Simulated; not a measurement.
Reactions of CH₄AlBrO, SMILES `[CH3][Al]([OH])[Br]`.

Gas-phase electronic energies from the program, PBE0-D4/def2-TZVP geometries. CCSD(T)/CBS is the MP2 limit (def2-TZVPP, def2-QZVPP) plus CCSD(T) − MP2 in def2-TZVPP, frozen cores. This one scheme is used for every species. DFT in def2-TZVPP. Elements past krypton have def2 core potentials. For Br, Ge, Nb, Sn outer-core shells are correlated without core-valence functions, which leaves a few kJ/mol of doubt a bond. Scalar relativity is left out up to krypton. Each species was taken in one conformer, which may not be the lowest. Close contacts that the SMILES don't draw, and that count in the energies: Br···Al 2.72 Å in `[OH][AlH][CH2]Br`.

```
                                                                                                 reaction  CCSD(T)/CBS(def2) (eV)
                         `[CH3][Al]([OH])[Br]` + `CO[Si](N)(O)O` → `[OH][Al]([OH])[Br]` + `CO[Si](C)(N)O`                   -0.10
                             `[CH3][Al]([OH])[Br]` + `O=C/C=C\O` → `[CH3][Al-]1([OH])[O]C=CC=[O+]1` + HBr                   -0.84
`[CH3][Al]([OH])[Br]` + `[NH2][Nb](=[O])([OH])[OH]` → `[NH2][Al]([OH])[Br]` + `[CH3][Nb](=[O])([OH])[OH]`                   -0.08
                                                `[CH3][Al]([OH])[Br]` + HCl → `[CH3][Al]([Cl])[Br]` + H₂O                       ?
                                                               `[CH3][Al]([OH])[Br]` → `[OH][AlH][CH2]Br`                    2.37
                                      `[CH3][Al]([OH])[Br]` + `BC(C)C` → `C[CH](C)[Al]([CH3])[Br]` + `BO`                       ?
                `[CH3][Al]([OH])[Br]` + `[CH3][AlH][SiH2]F` → `[CH3][Al]([OH])[SiH2]F` + `[CH3][AlH][Br]`                   -0.02
            `[CH3][Al]([OH])[Br]` + `[OH][SnH]([OH])[OH]` → `[CH3][AlH][Br]` + `[OH][Sn]([OH])([OH])[OH]`                       ?
                                `[CH3][Al]([OH])[Br]` + `[SH][GeH]` → `[CH3][Al]([SH])[Br]` + `[OH][GeH]`                    0.52
                                                                  `[CH3][Al]([OH])[Br]` → `C[O][AlH][Br]`                    1.14
```

Task: Fill in the missing values. (Estimate.)

Result: the program gave: `[CH3][Al]([OH])[Br]` + HCl → `[CH3][Al]([Cl])[Br]` + H₂O: -0.26 eV; `[CH3][Al]([OH])[Br]` + `BC(C)C` → `C[CH](C)[Al]([CH3])[Br]` + `BO`: +0.13 eV; `[CH3][Al]([OH])[Br]` + `[OH][SnH]([OH])[OH]` → `[CH3][AlH][Br]` + `[OH][Sn]([OH])([OH])[OH]`: +1.22 eV.

Largest T1 diagnostic: 0.022, for `[NH2][Nb](=[O])([OH])[OH]`.

Wall times of runs on species here (2 to 16 atoms): PBE0-D4/def2-TZVPP single point (26 runs), 0.2 to 13 s each on 2 to 4 threads, plus one NVIDIA H100 GPU for 4 of the runs; MP2/def2-QZVPP single point (19 runs), 3.4 to 57 s each on 2 to 4 threads, plus one NVIDIA H100 GPU for 5 of the runs; PBE0-D4/def2-TZVP relaxation (26 runs), 0.65 s to 3.2 min each on 2 to 4 threads, plus one NVIDIA H100 GPU for 4 of the runs; PBE0-D4/def2-TZVP vibrational analysis (22 runs), 0.8 s to 5.3 min each on 2 to 4 threads, plus one NVIDIA H100 GPU for 2 of the runs. They ran on various AMD EPYC and Arm Neoverse processors (where recorded). Some hosts and some GPUs were shared, so the times are rough. The program was a development build.
